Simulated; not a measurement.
All-electron atom: the oxygen ion O2+ in [He] 2s2 2p2.

Calculated with a radial shooting solver on a logarithmic mesh with Libxc functionals: scalar-relativistic Kohn-Sham, revPBE, spin-polarised, spherical densities, point nucleus; open shells are filled with parallel spins first.

Energy parts (eV):
part                     energy
total                 -1995.038
kinetic                1994.025
electron-nucleus      -4516.503
Hartree                 730.263
exchange-correlation   -202.823

Orbitals (lengths in bohr, moments of r in powers of bohr):
orbital	occ.	eigenvalue (eV)	<1/r>
1s up	1	-558.2272	7.637
1s down	1	-556.5603	7.654
2s up	1	-60.1953	1.426
2s down	1	-55.4342	1.388
2p up	2	-45.0455	1.321
2p down	0	-40.1553	1.281

The highest occupied level is 2p up at -45.046 eV. The density falls to 0.001 e/bohr^3 at r = 2.56 bohr.

Time and hardware: the run behind this took 0.09 s (wall time) on one thread (processor not recorded).
